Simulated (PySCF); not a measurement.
One formula, C5H8OSi, several structures.

PySCF, wB97X-D/def2-SVPD, density fitting, gas phase; each molecule at its own PBE0-D3(BJ)/def2-SVP geometry, one conformer. Singlet excitations by full TDDFT with frozen cores, triplets by Tamm–Dancoff TDDFT and ionisation energies by ΔSCF, from the lowest of the holes tried. 

Torsions of the conformers computed, which needn't be the lowest (atom-mapped SMILES):
- `[CH2:1]=[CH:2][C:3]#[C:4][SiH2:5][O:6][CH3:7]`: C4–Si5–O6–C7 -56°
- `[CH:1]#[C:2][C:3](=[CH2:4])[CH2:5][O:6][SiH3:7]`: C2–C3–C5–O6 180°, C3–C5–O6–Si7 173°
- `[SiH3:1][O:2][C:3]1=[CH:4][CH:5]=[CH:6][CH2:7]1`: Si1–O2–C3–C4 180°
- `[CH3:1][C:2]#[C:3]/[CH:4]=[CH:5]\[O:6][SiH3:7]`: C4–C5–O6–Si7 0°
- `[CH2:1]=[CH:2][O:3][SiH2:4][C:5]#[C:6][CH3:7]`: C1–C2–O3–Si4 7°, C2–O3–Si4–C5 -65°
- `[SiH3:1][CH2:2][c:3]1[cH:4][cH:5][cH:6][o:7]1`: Si1–C2–C3–C4 107°
- `[CH3:1][C:2]#[C:3]/[CH:4]=[CH:5]/[O:6][SiH3:7]`: C4–C5–O6–Si7 -1°
- `[CH3:1][O:2][C:3]1=[CH:4][CH:5]=[CH:6][SiH2:7]1`: C1–O2–C3–C4 0°

The conformers of `C#C[Si@H]1CCCO1` aren't listed.

Reference: `C=CC#C[SiH2]OC`, with HOMO energy -9.02 eV, LUMO energy 0.32 eV, lowest singlet excitation 5.14 eV, lowest triplet excitation 3.36 eV, mean polarisability 95.9 au and vertical ionisation energy 9.19 eV.

Changes against it:

```tsv
molecule	Δ electronic energy (kcal/mol)	Δ HOMO energy (eV)	Δ LUMO energy (eV)	Δ lowest singlet excitation (eV)	Δ lowest triplet excitation (eV)	Δ mean polarisability (au)	Δ vertical ionisation energy (eV)
C=CO[SiH2]C#CC	-6.1	+0.30	+1.09	+0.61	+1.08	-6.4	-0.19
[SiH3]Cc1ccco1	-20.6	+0.95	+1.55	+0.81	+0.64	-7.5	-0.97
CC#C/C=C/O[SiH3]	+4.1	+1.09	+1.09	+0.27	+0.08	+2.1	-1.11
C#C[Si@H]1CCCO1	-21.5	-0.70	+1.04	+0.72	+1.59	-13.0	+0.72
COC1=CC=C[SiH2]1	-2.1	+1.19	+0.23	-1.05	-0.76	-6.9	-1.27
```

Rows whose labels were lost:

```csv
row,Δ electronic energy (kcal/mol),Δ HOMO energy (eV),Δ LUMO energy (eV),Δ lowest singlet excitation (eV),Δ lowest triplet excitation (eV),Δ mean polarisability (au),Δ vertical ionisation energy (eV)
P,+15.2,+0.16,+0.61,+0.55,+0.24,-4.0,-0.13
Q,-25.6,+1.44,+1.08,-0.38,-0.38,-8.7,-1.48
R,+3.4,+1.03,+0.98,+0.14,+0.05,-3.1,-1.05
```

Which row belongs to which of `C#CC(=C)CO[SiH3]`, `[SiH3]OC1=CC=CC1` and `CC#C/C=C\O[SiH3]`?

P = `C#CC(=C)CO[SiH3]`, Q = `[SiH3]OC1=CC=CC1` and R = `CC#C/C=C\O[SiH3]`. P and Q are told apart most clearly by the electronic energy (+15.2 against -25.6 kcal/mol); P and R are told apart most clearly by the electronic energy (+15.2 against +3.4 kcal/mol); Q and R are told apart most clearly by the electronic energy (-25.6 against +3.4 kcal/mol); R lies nearest to the labelled row of `CC#C/C=C/O[SiH3]`.

Which row has the smallest HOMO–LUMO gap and which the largest, and does the HOMO or the LUMO shift more there?

Smallest, counted from the reference: `COC1=CC=C[SiH2]1`, -0.96 eV (HOMO +1.19, LUMO +0.23), the larger shift being that of the HOMO. Largest: `C#C[Si@H]1CCCO1`, +1.74 eV (HOMO -0.70, LUMO +1.04), the larger shift being that of the LUMO.

Fit a straight line for the change of the LUMO energy against that of the lowest singlet excitation over the labelled rows, and test it on P, Q and R.

Over the 5 labelled rows the slope is 0.579 eV/eV, the intercept +0.84 eV, r = 0.93 and the standard error 0.2 eV. P: predicted +1.16, computed +0.61 eV; Q: predicted +0.62, computed +1.08 eV; R: predicted +0.92, computed +0.98 eV. The mean miss is 0.35 eV, against 0.16 eV for guessing the labelled rows' mean: the line is of no use for them.

Note: wB97X-D ran without an empirical dispersion term, which enters the total energy and its gradient alone.

Timing: 9 timed runs behind this (TDDFT wB97X-D/def2-SVPD; inputs of 15 atoms) needed 3.1 to 11 min of wall time each (median 3.6 min), on one thread of Intel Xeon at 2.5 GHz. The hosts were shared with other jobs.
